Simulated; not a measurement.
Start from `S[SiH2]C1BC1` and change one atom or group to get `BrC1BC1`.

PBE0-D4/def2-TZVP geometries, multiplicity 1. Each molecule was computed in one conformer, which needn't be the lowest.

Scalar relativity is left out up to krypton.

| property | `S[SiH2]C1BC1` |
| --- | --- |
| HOMO energy (ωB97M-V/def2-TZVPP) / eV | -9.49 |
| LUMO energy (B3LYP/def2-TZVPP) / eV | -1.83 |
| HOMO–LUMO gap (PBE/def2-TZVPP) / eV | 3.50 |
| size of the dipole moment (ωB97M-V/def2-TZVPP) / D | 1.70 |
| HOMO energy (B3LYP/def2-TZVPP) / eV | -7.06 |
| size of the dipole moment (PBE/def2-TZVPP) / D | 1.61 |

(1) What does the change do to each property? (An estimate is asked.)

Answers

(1) Computed: 
```csv
property,`BrC1BC1`,shift
HOMO energy (ωB97M-V/def2-TZVPP) / eV,-9.47,0.02
LUMO energy (B3LYP/def2-TZVPP) / eV,-2.15,-0.32
HOMO–LUMO gap (PBE/def2-TZVPP) / eV,3.11,-0.39
size of the dipole moment (ωB97M-V/def2-TZVPP) / D,1.82,0.12
HOMO energy (B3LYP/def2-TZVPP) / eV,-7.04,0.02
size of the dipole moment (PBE/def2-TZVPP) / D,1.67,0.06
```

With PBE0 the HOMO rises by 0.05 eV and the LUMO falls by 0.32 eV, so the gap narrows by about 0.37 eV. PBE moves the HOMO by 0.07 eV and ωB97M-V by 0.02 eV. Dipoles are sizes alone; their direction can turn.

B3LYP here is the variant with VWN-RPA as its local correlation; programs differ in this.

Spin–orbit coupling is left out; it splits and shifts lone-pair levels of the heavy atoms by tenths of an eV.

Positive LUMOs are unbound, so they and the gaps depend on the basis.

Wall times of runs on species here (8 to 12 atoms): PBE0-D4/def2-TZVPP single point (2 runs), 2.9 to 3.2 s each on 2 to 4 threads; B97M-V/def2-TZVPP single point, 11 s on 2 threads; wB97M-V/def2-TZVPP single point (2 runs), 11 to 14 s each on 2 to 4 threads; PBE0-D4/def2-TZVP relaxation (2 runs), 36 to 47 s each on 2 to 4 threads; PBE0-D4/def2-TZVP vibrational analysis, 2.2 min on 2 threads. The processor was Arm Neoverse V2. The hosts were shared with other jobs. The program was a development build.
